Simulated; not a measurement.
Reactions of C5H7F, SMILES `CC1(C)C=C1F`.

Calculated with an electronic-structure code (gas phase, PBE0-D4/def2-TZVP geometries, no zero-point term in ΔE). CBS: MP2 limit from def2 TZ/QZ plus the TZ coupled-cluster correction, frozen cores. This one scheme is used for every species, atoms too. Open shells (•) are unrestricted, without spin–orbit coupling. Spin–orbit coupling would lower the free atoms: a little for C, F. For Mg outer-core shells are correlated without core-valence functions, so the limit isn't a true one: a few kJ/mol of doubt a bond, and 10 to 20 or more in all where bonds break to atoms. Each species was taken in one conformer, which may not be the lowest.

```
                                                       reaction  HF/CBS(def2) (kJ/mol)
                                    `CC1(C)C=C1F` → `FC1=CCCC1`                   -232
                          `CC1(C)C=C1F` + H₂ → `CC1C=C1F` + CH₄                    -81
        `CC1(C)C=C1F` + `FC(F)(F)S` → `CSC(F)(F)F` + `CC1C=C1F`                      4
   `CC1(C)C=C1F` + `[OH][Mg][Cl]` → `C[O][Mg][Cl]` + `CC1C=C1F`                     49
                               `CC1(C)C=C1F` → 5 C• + F• + 7 H•                   3905
                                  `CC1(C)C=C1F` → `C#CC(C)(C)F`                   -129
                                  `CC1(C)C=C1F` → `CC1=C(F)C1C`                    -17
`CC1(C)C=C1F` + `CO[Si](F)(F)S` → `CO[Si](F)(F)SC` + `CC1C=C1F`                     18
                                  `CC1(C)C=C1F` → `CC1=C(F)CC1`                   -148
                                   `CC1(C)C=C1F` → `CC=C=C(C)F`                   -124
```

**Question.** Give the CCSD(T)/CBS values in the same order. (Estimate.)

**Answer.** The program gave: -218, -56, 8, 71, 5343, -109, -9, 22, -137, -102 kJ/mol.

Largest T1 diagnostic: 0.012, for `FC(F)(F)S`.

Wall times of runs on species here (2 to 13 atoms): PBE0-D4/def2-TZVP relaxation (15 runs), 0.15 to 94 s each on 2 to 4 threads, plus one NVIDIA H100 GPU for one of the runs; PBE0-D4/def2-TZVP vibrational analysis (11 runs), 0.15 s to 4.9 min each on 2 to 4 threads. They ran on various AMD EPYC, Arm Neoverse and Intel Xeon processors (where recorded). Some hosts and some GPUs were shared with other jobs. The program was a development build.
